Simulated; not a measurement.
Correlation energies from several functionals, in hartree. Species: H 1s1; Cf69+ [Ar] 3d10 4s1. Method: non-relativistic Kohn-Sham, exchange-only LDA, spin-polarised, spherical densities, point nucleus; computed with a radial shooting solver on a logarithmic mesh with Libxc functionals. Every spin shell is full or empty, so the densities are truly spherical. Functionals are evaluated on that one density, not self-consistently.

functional           H    Cf69+
PW92         -0.021565  -3.9578
VWN5         -0.021526  -3.9687
PZ           -0.021704  -3.9736
Wigner               0  -1.5916
PBE         -0.0056618  -1.7144
PBEsol      -0.0075997  -1.9818
LYP                  0  -1.6648
P86         -0.0026443  -2.4167
PW91        -0.0062563  -1.9923
AM05         -0.018837  -3.6836
OP (B88)             0  -1.6334
revTPSS              0  -1.7266
r2SCAN               0  -1.7317
B95                  0  -2.6072
Tao-Mo               0  -1.6575

Run times: of two timed runs behind this, the shorter needed 0.09 s of wall time and the longer 0.19 s, on one thread (processor not recorded).
